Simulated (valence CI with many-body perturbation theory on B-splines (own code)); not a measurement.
Bk XCII: electric-dipole lines

Calculated by configuration interaction combined with many-body perturbation theory (CI+MBPT): four valence electrons over a frozen Dirac-Fock core [He], radial functions for each j: 11 s, 11 p, 9 d, 7 f, 5 g, 2 h, 1 i, with the one-electron correlation potential Σ1, the two-electron term Σ2, the three-electron term Σ3, Breit, model QED; selected CI, second order for the rest (own B-spline code, finite nucleus).

No measured spectrum was set against this ion. As an estimate, large intervals hold to a few tenths of a per cent, small ones and those within an open d or f shell to about a per cent. Among the levels kept, up to 280 cm⁻¹ of a level comes from second order outside the variational space, and about a tenth of that is noise between levels of different J, which matters for small intervals.

Lines 51 to 100 of 174 in falling wavelength, among levels below 27675 eV, chosen from the strongest by gf and those to the six lowest levels. Wavelengths and rates use the calculated energies. Electric multipoles are in the length gauge, E1 and E2 with the static RPA response of the core. Weak lines are less certain than strong ones. Lines between different terms over intervals too small for the method are left out, as are lines whose strength nearly cancels. The highest levels of a list are the least certain.

Levels are named by their leading jj configuration (3d3/2^4 stands for four electrons in 3d with j = 3/2), which in mixed levels can hold well under half, so a name can repeat and another be missing. Letters in brackets count levels of one name in rising energy.

```csv
λ vac (nm),Upper,Lower,A (s⁻¹),log gf,Branch %
0.2152,(2p1/2 2p3/2^3) J=2,(2s 2p1/2 2p3/2^2) J=1 [b],6.35e+13,-0.66,13.0
0.2150,(2p1/2 2p3/2^3) J=2,(2s 2p1/2 2p3/2^2) J=2 [b],2.98e+14,0.01,60.8
0.2149,(2p1/2^2 2p3/2 3s) J=1,(2s 2p1/2^2 3s) J=0,1.13e+14,-0.63,8.6
0.2148,(2p1/2 2p3/2^3) J=2,(2s 2p1/2 2p3/2^2) J=1 [a],4.52e+13,-0.81,9.2
0.2146,(2s 2p3/2^3) J=1,(2s^2 2p3/2^2) J=0,1.06e+14,-0.66,26.7
0.2145,(2p3/2^4) J=0,(2s 2p3/2^3) J=1,6.58e+14,-0.34,99.5
0.2140,(2s 2p1/2 2p3/2 3p1/2) J=1 [b],(2s^2 2p1/2 3p1/2) J=1,2.24e+14,-0.34,12.2
0.2140,(2s 2p1/2 2p3/2 3p1/2) J=0,(2s^2 2p1/2 3p1/2) J=1,2.29e+14,-0.80,11.5
0.2140,(2s 2p1/2 2p3/2 3p1/2) J=2 [c],(2s^2 2p1/2 3p1/2) J=1,2.07e+14,-0.15,17.6
0.2140,(2s 2p1/2 2p3/2 3s) J=1 [b],(2s^2 2p1/2 3s) J=1,1.65e+14,-0.47,10.8
0.2139,(2s 2p1/2 2p3/2 3p1/2) J=1 [c],(2s^2 2p1/2 3p1/2) J=0,2.18e+14,-0.35,15.3
0.2139,(2s 2p1/2 2p3/2 3s) J=0,(2s^2 2p1/2 3s) J=1,2.29e+14,-0.80,14.5
0.2139,(2p1/2^2 2p3/2 3p1/2) J=1,(2s 2p1/2^2 3p1/2) J=0,1.09e+14,-0.65,3.7
0.2138,(2p1/2^2 2p3/2 3p1/2) J=2,(2s 2p1/2^2 3p1/2) J=1,1.61e+14,-0.26,5.6
0.2135,(2s 2p1/2 2p3/2^2) J=0,(2s^2 2p1/2 2p3/2) J=1,1.69e+14,-0.94,99.6
0.2134,(2s 2p1/2 2p3/2 3s) J=2 [c],(2s^2 2p1/2 3s) J=1,2.02e+14,-0.16,23.9
0.2134,(2s 2p1/2 2p3/2 3s) J=1 [c],(2s^2 2p1/2 3s) J=1,5.86e+13,-0.92,7.8
0.2133,(2s 2p1/2 2p3/2 3s) J=1 [c],(2s^2 2p1/2 3s) J=0,1.52e+14,-0.51,20.1
0.2132,(2s 2p1/2^2 2p3/2) J=1,(2s^2 2p1/2^2) J=0,2.20e+14,-0.35,99.9
0.2131,(2p1/2^2 2p3/2 3s) J=2,(2s 2p1/2^2 3s) J=1,1.60e+14,-0.26,24.3
0.2129,(2s 2p1/2 2p3/2^2) J=1 [a],(2s^2 2p1/2 2p3/2) J=2,3.51e+13,-1.15,10.5
0.2127,(2s 2p1/2 2p3/2^2) J=2 [b],(2s^2 2p1/2 2p3/2) J=2,3.05e+14,0.01,92.3
0.2125,(2s 2p1/2 2p3/2^2) J=1 [b],(2s^2 2p1/2 2p3/2) J=2,1.69e+14,-0.46,94.6
0.2124,(2p1/2^2 2p3/2^2) J=0,(2s 2p1/2^2 2p3/2) J=1,3.38e+14,-0.64,99.9
0.2123,(2s 2p1/2 2p3/2^2) J=1 [a],(2s^2 2p1/2 2p3/2) J=1,2.99e+14,-0.22,89.1
0.2122,(2s 2p1/2 2p3/2^2) J=2 [b],(2s^2 2p1/2 2p3/2) J=1,2.50e+13,-1.07,7.6
0.2119,(2s 2p1/2 2p3/2^2) J=1 [b],(2s^2 2p1/2 2p3/2) J=1,8.95e+12,-1.74,5.0
0.2112,(2p1/2^2 2p3/2^2) J=2,(2s 2p1/2^2 2p3/2) J=2,1.66e+14,-0.26,51.5
0.2111,(2s 2p3/2^3) J=1,(2s^2 2p3/2^2) J=2,2.87e+14,-0.24,72.3
0.2097,(2p1/2 2p3/2^3) J=2,(2s 2p1/2 2p3/2^2) J=3,8.22e+13,-0.57,16.8
0.2086,(2p1/2 2p3/2^3) J=1,(2s 2p1/2 2p3/2^2) J=2 [a],1.01e+14,-0.71,20.2
0.1773,(2s^2 2p1/2 4p1/2) J=1,(2s^2 2p1/2 3s) J=1,1.72e+14,-0.62,49.0
0.1772,(2s^2 2p1/2 4p1/2) J=1,(2s^2 2p1/2 3s) J=0,8.48e+13,-0.92,24.2
0.1767,(2s^2 2p1/2 4p1/2) J=0,(2s^2 2p1/2 3s) J=1,2.90e+14,-0.87,74.1
0.08410,(2s^2 2p1/2 3p1/2) J=0,(2s 2p1/2^2 2p3/2) J=1,1.29e+13,-2.86,45.6
0.08277,(2s 2p1/2^2 3s) J=1,(2s 2p1/2^2 2p3/2) J=1,1.59e+14,-1.31,16.0
0.08266,(2s 2p1/2 2p3/2 3s) J=2 [b],(2s 2p1/2 2p3/2^2) J=1 [b],3.37e+14,-0.76,26.5
0.08243,(2s 2p1/2^2 3s) J=0,(2s 2p1/2^2 2p3/2) J=1,9.43e+14,-1.02,100.0
0.08235,(2p1/2^2 2p3/2 3s) J=2,(2p1/2^2 2p3/2^2) J=2,4.96e+14,-0.60,75.5
0.08227,(2p1/2^2 2p3/2 3s) J=1,(2p1/2^2 2p3/2^2) J=2,8.20e+14,-0.60,62.3
0.08215,(2s 2p1/2 2p3/2 3s) J=1 [b],(2s 2p1/2 2p3/2^2) J=2 [b],6.92e+14,-0.68,45.0
0.08206,(2s 2p1/2 2p3/2 3s) J=2 [c],(2s 2p1/2 2p3/2^2) J=2 [b],3.78e+14,-0.72,44.9
0.08206,(2s 2p1/2^2 3s) J=1,(2s 2p1/2^2 2p3/2) J=2,8.33e+14,-0.60,83.9
0.08205,(2s 2p1/2 2p3/2 3s) J=3,(2s 2p1/2 2p3/2^2) J=3,4.46e+14,-0.50,64.8
0.08203,(2s 2p1/2 2p3/2 3s) J=2 [a],(2s 2p1/2 2p3/2^2) J=2 [a],4.44e+14,-0.65,73.2
0.08197,(2s^2 2p1/2 3s) J=1,(2s^2 2p1/2 2p3/2) J=2,8.22e+14,-0.60,71.4
0.08190,(2s^2 2p1/2 3s) J=0,(2s^2 2p1/2 2p3/2) J=1,9.92e+14,-1.00,100.0
0.08188,(2s^2 2p1/2 3s) J=1,(2s^2 2p1/2 2p3/2) J=1,1.63e+14,-1.31,14.2
0.08183,(2s 2p1/2 2p3/2 3s) J=2 [b],(2s 2p1/2 2p3/2^2) J=3,6.88e+14,-0.46,54.1
0.08179,(2s 2p1/2 2p3/2 3s) J=1 [a],(2s 2p1/2 2p3/2^2) J=2 [a],7.51e+14,-0.65,57.2
```

Timing: the calculation behind this took 3.6 min of wall time on one thread of Arm Neoverse V1. The host was shared, so the time is rough.
